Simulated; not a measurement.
Reactions of C$_{2}$H$_{8}$AlNSi (`C=C([SiH3])[NH][AlH2]`).

Calculated with an electronic-structure code (gas phase, PBE0-D4/def2-TZVP geometries, no zero-point term in ΔE). CCSD(T)/CBS adds triple-zeta CCSD(T) − MP2 to the extrapolated MP2 energy (def2 sets, frozen cores). This one scheme is used for every species. Double bonds are as drawn, so ΔE can hold a change between cis and trans. DFT in def2-TZVPP. For Se outer-core shells are correlated without core-valence functions, which leaves a few kJ/mol of doubt a bond. Scalar relativity is left out up to krypton. Each species was taken in one conformer, which may not be the lowest. Close contacts that the SMILES don't draw, and that count in the energies: H···Al 2.01 Å in `[AlH2][S][AlH][SiH3]`.

```json
{"reaction": "`C=C([SiH3])[NH][AlH2]` + `CBF` → `C[B](F)[AlH2]` + `C=C(N)[SiH3]`", "CCSD(T)/CBS(def2) (kcal/mol)": "35.3"}
{"reaction": "`C=C([SiH3])[NH][AlH2]` + `OC=S` → `C=C([SiH3])OC=S` + `[NH2][AlH2]`", "CCSD(T)/CBS(def2) (kcal/mol)": "4.4"}
{"reaction": "`C=C([SiH3])[NH][AlH2]` + `N/C=C/C=O` → `N/[C]([AlH2])=C\\C=O` + `C=C(N)[SiH3]`", "CCSD(T)/CBS(def2) (kcal/mol)": "26.7"}
{"reaction": "`C=C([SiH3])[NH][AlH2]` + `N=CS` → `[AlH2]/[N]=C\\S` + `C=C(N)[SiH3]`", "CCSD(T)/CBS(def2) (kcal/mol)": "2.5"}
{"reaction": "`C=C([SiH3])[NH][AlH2]` + `[SiH3][AlH][SH]` → `[AlH2][S][AlH][SiH3]` + `C=C(N)[SiH3]`", "CCSD(T)/CBS(def2) (kcal/mol)": "?"}
{"reaction": "`C=C([SiH3])[NH][AlH2]` + `C[SeH]` → `C[Se][AlH2]` + `C=C(N)[SiH3]`", "CCSD(T)/CBS(def2) (kcal/mol)": "?"}
```

Fill in the missing values. (An estimate is asked.)

The program gave: `C=C([SiH3])[NH][AlH2]` + `[SiH3][AlH][SH]` → `[AlH2][S][AlH][SiH3]` + `C=C(N)[SiH3]`: -6.9 kcal/mol; `C=C([SiH3])[NH][AlH2]` + `C[SeH]` → `C[Se][AlH2]` + `C=C(N)[SiH3]`: -5.6 kcal/mol.

Largest T1 diagnostic: 0.018, for `OC=S`.

Wall-clock times of runs on species here (5 to 13 atoms): PBE0-D4/def2-TZVPP single point (15 runs), 1.2 to 8.5 s each on 2 to 4 threads; PBE0-D4/def2-TZVP vibrational analysis (11 runs), 22 s to 4.4 min each on 2 threads. They ran on various AMD EPYC, Arm Neoverse and Intel Xeon processors (where recorded). Some hosts were shared with other jobs. The program was a development build.
